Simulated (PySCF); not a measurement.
**Choosing a basis for TDDFT**

Species: CH6B2O.
Cartesian coordinates in Å at the PBE0-D3(BJ)/def2-SVP level; atoms count from 1:
```xyz
10
CH6B2O angstrom
B      1.7097    0.1241    0.2492
C      0.3805   -0.0424   -0.5405
O     -0.7364    0.6688   -0.0479
B     -1.8332    0.0740    0.4347
H      2.6863   -0.4463   -0.1780
H      1.7839    0.7895    1.2531
H      0.5745    0.2817   -1.5832
H      0.1579   -1.1277   -0.6252
H     -2.7123    0.7939    0.8459
H     -1.9158   -1.1398    0.4440
```

TDDFT with PBE0 (PySCF), vertical singlets, core orbitals frozen in the response, spherical d and f functions. The structure is a single PBE0-D3(BJ)/def2-SVP conformer in the gas phase; no vibrational or solvent corrections.

Question: Compare 6-31G*, 6-31+G*, def2-SVP, def2-SVPD, aug-cc-pVDZ, def2-TZVP and def2-TZVPD for this molecule.

Answer: 

```json
{"basis": "6-31G*", "functions": "68", "diffuse": "no", "S1 (eV)": "5.54", "S2 (eV)": "5.88", "S3 (eV)": "6.32", "S4 (eV)": "6.63", "S5 (eV)": "7.45", "LUMO (eV)": "-1.38", "α (au)": "39.2"}
{"basis": "6-31+G*", "functions": "84", "diffuse": "yes", "S1 (eV)": "5.47", "S2 (eV)": "5.79", "S3 (eV)": "6.22", "S4 (eV)": "6.41", "S5 (eV)": "7.34", "LUMO (eV)": "-1.67", "α (au)": "43.5"}
{"basis": "def2-SVP", "functions": "86", "diffuse": "no", "S1 (eV)": "5.45", "S2 (eV)": "5.72", "S3 (eV)": "6.16", "S4 (eV)": "6.43", "S5 (eV)": "7.31", "LUMO (eV)": "-1.65", "α (au)": "41.0"}
{"basis": "def2-SVPD", "functions": "131", "diffuse": "yes", "S1 (eV)": "5.47", "S2 (eV)": "5.76", "S3 (eV)": "6.15", "S4 (eV)": "6.37", "S5 (eV)": "7.31", "LUMO (eV)": "-1.72", "α (au)": "47.4"}
{"basis": "aug-cc-pVDZ", "functions": "146", "diffuse": "yes", "S1 (eV)": "5.42", "S2 (eV)": "5.72", "S3 (eV)": "6.14", "S4 (eV)": "6.33", "S5 (eV)": "7.26", "LUMO (eV)": "-1.73", "α (au)": "48.2"}
{"basis": "def2-TZVP", "functions": "160", "diffuse": "no", "S1 (eV)": "5.43", "S2 (eV)": "5.75", "S3 (eV)": "6.16", "S4 (eV)": "6.38", "S5 (eV)": "7.28", "LUMO (eV)": "-1.70", "α (au)": "45.7"}
{"basis": "def2-TZVPD", "functions": "205", "diffuse": "yes", "S1 (eV)": "5.43", "S2 (eV)": "5.75", "S3 (eV)": "6.16", "S4 (eV)": "6.36", "S5 (eV)": "7.27", "LUMO (eV)": "-1.71", "α (au)": "48.1"}
```

States are compared by their number. Against the largest diffuse basis here (def2-TZVPD, itself not a converged limit), sets without diffuse functions differ by up to 0.11 eV in S1 and 0.18 eV in S5; the smaller diffuse sets differ by up to 0.04 and 0.07 eV. State by state, the largest deviation of a set without diffuse functions is S1 0.11, S2 0.13, S3 0.16, S4 0.27, S5 0.18 eV. The same number needn't mean the same state in each row. Against def2-TZVPD the polarisability deviates by -19% in 6-31G*, -10% in 6-31+G*, -15% in def2-SVP, -1% in def2-SVPD, 0% in aug-cc-pVDZ, -5% in def2-TZVP. A single + in a Pople set puts diffuse functions on heavy atoms only.

Wall times with 10 atoms in the input: TDDFT PBE0/6-31G*, 4.2 s; TDDFT PBE0/def2-SVP, 5.4 s; TDDFT PBE0/6-31+G*, 5.9 s; TDDFT PBE0/def2-TZVP, 13 s; TDDFT PBE0/aug-cc-pVDZ, 13 s; TDDFT PBE0/def2-TZVPD, 28 s; TDDFT PBE0/def2-SVPD, 65 s. They ran on one thread of Arm Neoverse V1. Each time covers all that its run computed. The hosts were shared with other jobs, which can slow a run.
